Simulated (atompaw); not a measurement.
fluorine: PAW (atompaw) pseudisation with PBEsol, scalar-relativistic reference atom.

The input file (atompaw 4.2.0.5):

```
F 9
GGA-PBESOL scalarrelativistic loggrid 1500 logderivrange -4 5 226
2 2 0 0 0 0
2 0 1.75
2 1 5.25
0 0 0
c
v
v
1
0.95 0.95 0.75 0.85
y
-0.5
n
y
0.15
n
custom rrkj vanderbiltortho sinc
bessel
0.95
0.55
0.95
0.95
PWSCFOUT
UPFDX 0.0125d0 UPFXMIN -7.d0 UPFZMESH 9.d0
END
```

Command:

```bash
atompaw < F.input > F.log
```

The program printed (summary file):

```
Completed calculations for F (AE)

 Exchange-correlation type: GGA, Perdew-Burke-Ernzerhof modified (PBEsol)

 Radial integration grid is logarithmic
 r0 =   8.4897475E-04 h =   7.6407728E-03   n =      1500 rmax =   8.0000000E+01

 Scalar relativistic calculation

 AEatom converged in  29 iterations
   nz     =   9.00
   delta  =       6.774692447770E-17

 All Electron Orbital energies:
  n  l      occupancy      energy
  1  0      2.0000000E+00 -4.8605826E+01
  2  0      1.7500000E+00 -2.1935139E+00
  2  1      5.2500000E+00 -8.2038727E-01

 Total energy
   Total                    :     -198.55277020491897

 ---
 Completed calculations for F (SC)

 Exchange-correlation type: GGA, Perdew-Burke-Ernzerhof modified (PBEsol)

 Radial integration grid is logarithmic
 r0 =   8.4897475E-04 h =   7.6407728E-03   n =      1500 rmax =   8.0000000E+01

 Scalar relativistic calculation

 SCatom converged in   1 iterations
   nz     =   9.00
   delta  =       1.804344753245E-17

 Valence Electron Orbital energies:
  n  l      occupancy      energy
   2  0      1.7500000E+00 -2.1935139E+00
   2  1      5.2500000E+00 -8.2038727E-01

 Total energy
   Total                    :     -198.55277020453047
   Valence                  :      -58.12535765623403

 PAW parameters:
       lmax =            1
         rc =   0.95075059672478412
        irc =          920
   rc_shape =   0.95075059672478412
    rc_vloc =   0.75005694657712474
    rc_core =   0.85421262218732064
   Vloc: truncated form - Vps(r)=A.sin(qr)/r for r<rc
   Projector type: RRKJ pseudization + Vanderbilt ortho.
   Sinc^2 compensation charge shape zeroed at rc

 Number of basis functions     4
 No.   n  nodes  l      Energy         Cp coeff         Occ
  1    2    1    0   -0.2193514E+01 -0.8953420E+00  0.1750000E+01
  2  999    2    0   -0.5000000E+00 -0.1295339E+01  0.0000000E+00
  3    2    0    1   -0.8203873E+00  0.8790231E+03  0.5250000E+01
  4  999    1    1    0.1500000E+00  0.4281229E+03  0.0000000E+00

 Eigenvalues of overlap operator (in the basis of projectors):
    1        7.96393271E-02
    2        9.87408454E-01
    3        7.48393846E+01
    4        2.59748506E+03

 Orbital leakage outside PAW augmentation regions
   orb  is_core?  %out_of_sphere
   1 0    T           0.00
   2 0    F          47.65
   2 1    F          50.82

 Summary of PAW energies
   Total valence energy     :    -58.12589227237726
   Smooth energy            :     46.32999773305738
   One center               :   -104.45589000543464
   Smooth kinetic           :     30.27739332341423
   Vloc energy              :      1.95309680151382
   Smooth exch-corr         :     -8.49493585929711
   One-center xc            :    -11.27356170270106
```

The run took about 1.5 s on one core of a shared server CPU.
